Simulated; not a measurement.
Reactions of CH8BGaSi, SMILES `[BH2][GaH][SiH2]C`.

Calculated with an electronic-structure code (gas phase, PBE0-D4/def2-TZVP geometries, no zero-point term in ΔE). CCSD(T)/CBS adds triple-zeta CCSD(T) − MP2 to the extrapolated MP2 energy (def2 sets, frozen cores). This one scheme is used for every species. Functionals use def2-TZVPP. Elements past krypton have def2 core potentials. For Ga, In, Se outer-core shells are correlated without core-valence functions, which leaves a few kJ/mol of doubt a bond. Scalar relativity is left out up to krypton. Each species was taken in one conformer, which may not be the lowest.

| reaction | B2PLYP (kJ/mol) |
| --- | --- |
| `[BH2][GaH][SiH2]C` + `[OH][In]([F])[SH]` → `C[O][In]([F])[SH]` + `[BH2][GaH][SiH3]` | 96 |
| `[BH2][GaH][SiH2]C` + `CN[SiH3]` → `C[SiH2]N(C)[SiH3]` + `[BH2][GaH2]` | -39 |
| `[BH2][GaH][SiH2]C` + `O=C[SeH]` → `B[Se]C=O` + `C[SiH2][GaH2]` | -102 |
| `[BH2][GaH][SiH2]C` + `COCN` → `BNCOC` + `C[SiH2][GaH2]` | -159 |
| `[BH2][GaH][SiH2]C` + `CC1CC1` → `BC1(C)CC1` + `C[SiH2][GaH2]` | -34 |

(1) Give the CCSD(T)/CBS values in the same order. (An estimate is asked.)

Largest T1 diagnostic: 0.016, for `C[O][In]([F])[SH]`.

Answers

(1) Computed: 100, -41, -101, -151, -32 kJ/mol.

Wall times of runs on species here: PBE0-D4/def2-TZVP vibrational analysis (10 runs), 33 s to 3.2 min each. They ran on 2 to 4 threads of various AMD EPYC, Arm Neoverse and Intel Xeon processors (where recorded), plus one NVIDIA H100 GPU for one of the runs. Some shared hosts and GPUs; development build.
